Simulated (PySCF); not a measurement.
Compound: C5H9OS (doublet state).
Cartesian coordinates in Å at the GFN2-xTB level; atoms count from 1:
```
atom  x, y, z in Å
C1    -1.8401    0.9784   -0.0885
C2    -2.2404   -0.2657    0.4833
S3    -0.9821   -1.6619    0.0378
C4     0.5321   -0.9683    0.7611
C5     1.2698   -0.0734   -0.2222
C6     2.4728    0.5868    0.3840
O7     2.8173    0.4985    1.5279
H8    -1.9790    1.1613   -1.1375
H9    -1.2817    1.6965    0.4830
H10   -3.1409   -0.6907    0.0457
H11   -2.2749   -0.2816    1.5691
H12    0.2643   -0.4222    1.6651
H13    1.1481   -1.8230    1.0402
H14    1.5863   -0.6430   -1.0999
H15    0.5986    0.7151   -0.5842
H16    3.0421    1.2021   -0.3416
```

The hyperfine couplings belong to this conformer and change with its torsions.

As a line formula: `[CH2]CSCCC=O` [radical].

The calculation used UKS B3LYP, pcH-1 on C H O S, non-relativistic, mean-field spin-orbit, GIAO in PySCF. One conformer (not necessarily the lowest) at the GFN2-xTB geometry, without solvent, vibrations or thermal averaging. The geometry wasn't refined by DFT: couplings that depend on bond lengths, twists or pyramidal angles can differ widely from those at the functional's own minimum. No stability test was run, so a lower SCF solution isn't excluded.

Task: Break the g tensor into its mass correction, gauge correction and orbital-Zeeman/spin–orbit terms.

Result: 
```tsv
Δg (ppm)	1	2	3
relativistic mass correction	-166	-166	-166
gauge correction	0	22	26
orbital Zeeman/spin–orbit	-205	1931	2887
total	-371	1787	2747
```

So g = 2.00195, 2.00411, 2.00507 and g_iso = 2.00371; the tensor is rhombic: the two nearest values differ by 31 % of g3 − g1. 

Task: What effective moment and Curie constant follow for a powder?

Result: With the mean of g² = 4.0148 and S(S+1) = 0.75: μ_eff = √(⟨g²⟩S(S+1)) = 1.735 μB and χT = 0.12505·⟨g²⟩·S(S+1) = 0.377 cm³ K/mol (cgs; spin-Hamiltonian part alone).

Task: What are the electron Larmor frequencies g μB B/h along the three axes at 340 mT?

Result: 9.5267, 9.5370, 9.5416 GHz for g1, g2 and g3, a range of 14.8 MHz.

Task: In a frozen sample, at which fields do the three g values resonate at 9.5, 34, 94 and 263 GHz (hyperfine left aside), and which band first spreads them over more than twice a line width of 0.3 mT?

Result: 
```tsv
band	GHz	B(g3) mT	B(g2) mT	B(g1) mT	spread mT
X	9.5	338.52	338.68	339.05	0.53
Q	34.0	1211.54	1212.12	1213.43	1.89
W	94.0	3349.56	3351.16	3354.78	5.22
J	263.0	9371.64	9376.13	9386.23	14.60
```

The spread grows in proportion to the frequency. Q band is the first where it exceeds 0.6 mT.

Largest spin populations (Mulliken): C1 (+0.96), S3 (+0.20) and C2 (-0.11). The angles at C1 add up to 359.5°, so it is planar; its axial dipolar tensor and the negative couplings of its protons fit spin in a p orbital normal to that plane.

The HOMO–LUMO gaps are 4.83 eV among the α and 3.78 eV among the β orbitals.

Time: 97 s (grids of density and orbitals included); peak memory 1.0 GiB. Hardware: one thread, Arm Neoverse V2 (aarch64), shared host with 96 logical CPUs at a one-minute load of 90.
